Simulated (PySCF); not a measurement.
Cl2Ni, triplet, at a GFN2-xTB geometry (such geometries of metal compounds can be far from the true shape).

Here is a job for PySCF.
```python
from pyscf import gto, scf, solvent

mol = gto.Mole()
mol.atom = '''
    Ni    0.00000000    0.00000000    0.00000000
    Cl    0.00000000    0.00000000    1.93482717
    Cl   -0.00000000   -0.00000000   -1.93482717
'''
mol.basis = '6-31g'
mol.spin = 2
mol.verbose = 4
mol.build()

mf = scf.UHF(mol)
mf = mf.PCM()
mf.with_solvent.method = 'IEF-PCM'
mf.with_solvent.eps = 4.7113
mf.kernel()
mf.analyze()
```

Estimate the <S^2> that HF/6-31G, IEF-PCM(chloroform) run with PySCF returns for this input.

2.048

What is the computed nuclear repulsion energy (HF/6-31G, IEF-PCM(chloroform))?

299.8939 Eh

What number of basis functions does HF/6-31G, IEF-PCM(chloroform) give?

53

Estimate the dipole moment that HF/6-31G, IEF-PCM(chloroform) returns for this input.

0.00 D

The SCF converged on an unusual triplet, with a Mulliken spin of only 0.96 on Ni and 0.52 on each Cl: a d9 nickel with a hole shared by the chlorines, not the expected d8 Ni(II) with both unpaired electrons mainly on the metal. It is probably an excited state, and <S^2> belongs to it.
